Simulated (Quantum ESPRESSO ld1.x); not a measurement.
Results of a calculation; reference values are marked as such.
Md1.2+, configuration [Rn] 5f(5/2: 6, 7/2: 6.8) 7s1 (fractional occupations, a model configuration). Code: ld1.x of Quantum ESPRESSO 7.5. Model: Dirac Kohn-Sham, PW91, spin-unpolarised, spherical densities, point nucleus.

Unscreened Slater integrals over Kohn-Sham orbitals (hartree). Large and small components are both included.

integral,value
"F0(7s1/2,7s1/2)",0.26868
"F0(7s1/2,5f7/2)",0.34048
"G3(7s1/2,5f7/2)",0.019307
"F0(7s1/2,5f5/2)",0.34155
"G3(7s1/2,5f5/2)",0.017717
"F0(7s1/2,6p3/2)",0.32705
"G1(7s1/2,6p3/2)",0.045319
"F0(7s1/2,6p1/2)",0.33418
"G1(7s1/2,6p1/2)",0.021383
"F0(5f7/2,5f7/2)",0.83559
"F2(5f7/2,5f7/2)",0.40774
"F4(5f7/2,5f7/2)",0.26457
"F6(5f7/2,5f7/2)",0.19376
"F0(5f7/2,5f5/2)",0.85081
"F2(5f7/2,5f5/2)",0.41599
"F4(5f7/2,5f5/2)",0.27023
"G2(5f7/2,5f5/2)",0.41522
"G4(5f7/2,5f5/2)",0.26984
"G6(5f7/2,5f5/2)",0.19777
"F0(5f7/2,6p3/2)",0.62618
"F2(5f7/2,6p3/2)",0.26088
"G2(5f7/2,6p3/2)",0.16265
"G4(5f7/2,6p3/2)",0.11988
"F0(5f7/2,6p1/2)",0.71719
"G4(5f7/2,6p1/2)",0.17492
"F0(5f5/2,5f5/2)",0.86676
"F2(5f5/2,5f5/2)",0.42509
"F4(5f5/2,5f5/2)",0.27659
"F0(5f5/2,6p3/2)",0.63215
"F2(5f5/2,6p3/2)",0.25784
"G2(5f5/2,6p3/2)",0.15391
"G4(5f5/2,6p3/2)",0.11450
"F0(5f5/2,6p1/2)",0.72614
"G2(5f5/2,6p1/2)",0.23572
"F0(6p3/2,6p3/2)",0.54401
"F2(6p3/2,6p3/2)",0.29570
"F0(6p3/2,6p1/2)",0.59054
"G2(6p3/2,6p1/2)",0.29053
"F0(6p1/2,6p1/2)",0.65730

Cost: the run behind this needed 1.7 s of wall time on one thread (processor not recorded).
